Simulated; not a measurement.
Nb7+, configuration [Ar] 3d10 4s2 4p4. Method: scalar-relativistic Kohn-Sham, XLYP, spin-polarised, spherical densities, finite nucleus; open shells are filled with parallel spins first (spin-orbit coupling, left out, can overturn this in heavy ions); Fermi nuclear charge, rms radius 4.324 fm; computed with a radial shooting solver on a logarithmic mesh with Libxc functionals.

X-ray form factor f0, the Fourier transform of the density (f0(0) = 34):

| sin(theta)/lambda (1/angstrom) | f0 (electrons) |
|---|---|
| 0.05 | 33.760 |
| 0.1 | 33.066 |
| 0.15 | 31.985 |
| 0.2 | 30.618 |
| 0.25 | 29.075 |
| 0.3 | 27.460 |
| 0.4 | 24.323 |
| 0.5 | 21.575 |
| 0.6 | 19.252 |
| 0.8 | 15.462 |
| 1 | 12.366 |
| 1.25 | 9.425 |
| 1.5 | 7.525 |
| 2 | 5.679 |

Run time: the calculation behind this needed 0.25 s (wall time) on one thread (processor not recorded).
